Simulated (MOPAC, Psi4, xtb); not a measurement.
Relaxed torsion scan: 2-phenylbenzoxazole, SMILES c1ccc(-c2nc3ccccc3o2)cc1. Scanned: dihedral O13–C5–C4–C3; all other coordinates were relaxed at GFN2-xTB. Points at φ and −φ are mirror images. Heavy atoms are numbered in the order of the SMILES c1ccc(-c2nc3ccccc3o2)cc1, hydrogens after them in the order of the atoms that carry them; the mirror image has the same energies with the sign of each dihedral reversed. Each profile is relative to its own lowest point.

```csv
φ / °,A,B,C
-160,1.0,1.2,0.2
-140,3.7,4.6,1.0
-120,7.3,9.1,2.0
-100,9.9,12.9,2.6
-80,9.9,12.9,2.6
-60,7.3,9.2,2.0
-40,3.7,4.5,1.0
-20,1.0,1.2,0.2
0,0.0,0.0,0.0
20,1.0,1.2,0.2
40,3.7,4.5,1.0
60,7.3,9.2,2.0
80,9.9,12.9,2.6
100,9.9,12.9,2.6
120,7.3,9.1,2.0
140,3.7,4.6,1.0
160,1.0,1.2,0.2
180,0.0,0.0,0.0
```

Energies in mEh.

Problem. Which curve belongs to which method? The methods are GFN1-xTB // GFN2-xTB (xtb); PBE-D3(BJ)/def2-SVP // GFN2-xTB (Psi4); PM6, restricted, heats of formation // GFN2-xTB run with MOPAC.

Solution. A is GFN1-xTB; B is PBE-D3(BJ)/def2-SVP; C is PM6.
